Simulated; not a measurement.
# Match the barriers

Saddle point of CH5F2NSi, closed shell (CH₅F₂NSi ([CH3][NH][SiH]([F])[F]) → CH₅N ([CH3][NH2]) + SiF₂ (still joined by a long Si–N bond); bonds formed: N2–H4; bonds broken: Si1–H4; bonds weakened to dative contacts: Si1–N2), PBE0-D4/def2-TZVP structure:

```json
{"atom": "Si1", "x (Å)": "-1.0699", "y (Å)": "0.7853", "z (Å)": "1.0573"}
{"atom": "N2", "x (Å)": "0.3415", "y (Å)": "-0.1996", "z (Å)": "0.4302"}
{"atom": "C3", "x (Å)": "0.6273", "y (Å)": "-0.6294", "z (Å)": "-0.9356"}
{"atom": "H4", "x (Å)": "-0.5544", "y (Å)": "-0.7174", "z (Å)": "1.3912"}
{"atom": "F5", "x (Å)": "-1.9864", "y (Å)": "0.7756", "z (Å)": "-0.2647"}
{"atom": "F6", "x (Å)": "-0.6001", "y (Å)": "2.3155", "z (Å)": "1.1886"}
{"atom": "H7", "x (Å)": "1.1718", "y (Å)": "-0.1226", "z (Å)": "1.0110"}
{"atom": "H8", "x (Å)": "-0.3165", "y (Å)": "-0.7562", "z (Å)": "-1.4656"}
{"atom": "H9", "x (Å)": "1.2148", "y (Å)": "0.1237", "z (Å)": "-1.4684"}
{"atom": "H10", "x (Å)": "1.1717", "y (Å)": "-1.5749", "z (Å)": "-0.9440"}
```

Basis: def2-TZVPP, with def2-QZVPP for the basis limit; cores frozen in the correlated methods. Extrapolation: Hartree–Fock as exp(−7.88 √X), correlation as X^−2.97. Four methods, as single points on the PBE0-D4 structures, gave these electronic barriers from the start structure: 2.718, 3.022, 3.308, 4.142 eV.

Question: The methods were, in alphabetical order, HF, MP2, PBE-D4, r2SCAN-D4. Which gave which? (Judge from chemistry; the calculation decides.)

Answer: The calculation gives: PBE-D4 2.718; r2SCAN-D4 3.022; MP2 3.308; HF 4.142 eV. For comparison, CCSD(T) at an estimated basis limit (MP2 extrapolated from triple and quadruple zeta, plus CCSD(T) − MP2 in triple zeta) gives 3.258 eV.

T1 diagnostic: at most 0.014. The restricted Hartree–Fock reference is unstable towards an unrestricted one at one or more of these structures.

Losses and insertions of silylenes and their heavier kin drive the gas-phase chemistry of silicon and germanium vapour deposition.

Labels in which every atom is bracketed show which atoms are joined, not bond orders.

For scale, one of the runs: CCSD(T)/def2-TZVPP, 236 basis functions (an equivalent command: `dft run in.yaml --threads 4`). The run took 35 s on 4 CPU threads (shared host), with 5 GiB of host memory at its peak.
